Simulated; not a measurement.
Cost and result up the ladder for trans-PdBr2(CNMe)2 (C₄H₆Br₂N₂Pd) (15 atoms). Charge 0, multiplicity 1. Geometry: B3LYP-D4/def2-SVP.

```xyz
15

Br   -1.6723   -1.8256    0.1012
Br    1.6722    1.8251   -0.1006
C    -1.3344    1.2612    0.7041
C    -3.0827    2.9108    1.6309
C     1.3344   -1.2615   -0.7035
C     3.0828   -2.9104   -1.6312
N    -2.1235    2.0060    1.1210
N     2.1237   -2.0060   -1.1209
Pd   -0.0001   -0.0003    0.0004
H    -3.7080    2.4057    2.3820
H    -3.7238    3.2715    0.8127
H    -2.5749    3.7686    2.0965
H     3.6661   -3.3390   -0.8026
H     3.7637   -2.3834   -2.3160
H     2.5768   -3.7228   -2.1738
```

The program on 4 threads of Arm Neoverse V1 on a shared host. Times are rough, and most runs start from the orbitals of an earlier one. PBE0-D4/def2-TZVP serves as the yardstick here, not as an exact answer. Differences are given only for rows in sets of like size (and for xTB, whose basis is part of the method), since another set adds its own error. Binding counts from free atoms at the same level (Br doublet, C triplet, N quartet, Pd singlet, H doublet; other spins of the atoms weren't run), without zero-point energy or a counterpoise term.

In the def2 sets Pd takes a core potential, while STO-3G treats all electrons; there is no spin–orbit coupling. LC-ωPBE has ω = 0.4 bohr⁻¹. Correlated methods freeze 24 core orbitals; core or outer-core shells of Br, Pd are correlated, in sets that lack core-valence functions. The rows differ in basis, and correlated rows in double-zeta sets carry the largest basis error. No other spin state of charge 0 was run.

Correlated methods converge slowly with the basis, most of all in double-zeta sets.

```json
{"level": "HF/STO-3G", "functions": "99", "wall time": "1.8 s"}
{"level": "PBE-D4/def2-SVP", "functions": "209", "wall time": "3.8 s"}
{"level": "PBE0-D4/def2-SVP", "functions": "209", "wall time": "7.5 s"}
{"level": "MP2/def2-SVP", "functions": "209", "wall time": "8.5 s"}
{"level": "PBE-D4/def2-TZVP (with forces)", "functions": "358", "wall time": "9.5 s"}
{"level": "LC-ωPBE/def2-TZVP", "functions": "358", "wall time": "12 s"}
{"level": "r2SCAN-D4/def2-TZVP", "functions": "358", "wall time": "18 s"}
{"level": "PBE0-D4/def2-TZVP", "functions": "358", "wall time": "21 s"}
{"level": "BHLYP-D4/def2-TZVP", "functions": "358", "wall time": "22 s"}
{"level": "B97M-V/def2-TZVP", "functions": "358", "wall time": "39 s"}
```

**Question.** Estimate what each level gives for the binding energy per atom (eV).

**Answer.** 
```json
{"level": "HF/STO-3G", "binding energy per atom (eV)": "3.38", "difference from PBE0-D4/def2-TZVP (eV)": "–", "remarks": "–"}
{"level": "PBE-D4/def2-SVP", "binding energy per atom (eV)": "4.23", "difference from PBE0-D4/def2-TZVP (eV)": "–", "remarks": "–"}
{"level": "PBE0-D4/def2-SVP", "binding energy per atom (eV)": "4.08", "difference from PBE0-D4/def2-TZVP (eV)": "–", "remarks": "–"}
{"level": "MP2/def2-SVP", "binding energy per atom (eV)": "3.90", "difference from PBE0-D4/def2-TZVP (eV)": "–", "remarks": "test for broken spin undecided"}
{"level": "PBE-D4/def2-TZVP (with forces)", "binding energy per atom (eV)": "4.19", "difference from PBE0-D4/def2-TZVP (eV)": "0.15", "remarks": "–"}
{"level": "LC-ωPBE/def2-TZVP", "binding energy per atom (eV)": "3.96", "difference from PBE0-D4/def2-TZVP (eV)": "-0.07", "remarks": "–"}
{"level": "r2SCAN-D4/def2-TZVP", "binding energy per atom (eV)": "4.06", "difference from PBE0-D4/def2-TZVP (eV)": "0.02", "remarks": "–"}
{"level": "PBE0-D4/def2-TZVP", "binding energy per atom (eV)": "4.04", "difference from PBE0-D4/def2-TZVP (eV)": "0.00", "remarks": "–"}
{"level": "BHLYP-D4/def2-TZVP", "binding energy per atom (eV)": "3.82", "difference from PBE0-D4/def2-TZVP (eV)": "-0.22", "remarks": "–"}
{"level": "B97M-V/def2-TZVP", "binding energy per atom (eV)": "4.01", "difference from PBE0-D4/def2-TZVP (eV)": "-0.02", "remarks": "–"}
```
